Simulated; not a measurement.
Reactions of CH₅FO₃Si (`O[SiH2]OC(O)F`).

Gas-phase electronic energies from the program, PBE0-D4/def2-TZVP geometries. CCSD(T)/CBS adds triple-zeta CCSD(T) − MP2 to the extrapolated MP2 energy (def2 sets, frozen cores). This one scheme is used for every species. Each species was taken in one conformer, which may not be the lowest.

Question: Order these by ΔE at CCSD(T)/CBS, lowest first. (Estimate.)
A. `O[SiH2]OC(O)F` + `S[SiH2]Cl` → `O[SiH2]S[SiH2]Cl` + `OC(O)F`
B. `O[SiH2]OC(O)F` + H₂ → `OCO[SiH2]O` + H–F
C. `O[SiH2]OC(O)F` → `OC(O)F` + `O[SiH]`
D. `O[SiH2]OC(O)F` → `OC(O)(F)O[SiH3]`
E. `O[SiH2]OC(O)F` + `N=C=O` → `O=C=N[SiH2]O` + `OC(O)F`

Answer: B (-45.5 kJ/mol), E (+9.3 kJ/mol), A (+36.6 kJ/mol), D (+139.3 kJ/mol), C (+298.9 kJ/mol).

Largest T1 diagnostic: 0.018, for `N=C=O`.

Wall times of runs on species here: PBE0-D4/def2-TZVP relaxation (11 runs), 0.15 to 73 s each. They ran on 2 to 4 threads of various AMD EPYC, Arm Neoverse and Intel Xeon processors (where recorded), plus one NVIDIA H100 GPU for one of the runs. Some shared hosts and GPUs; development build.
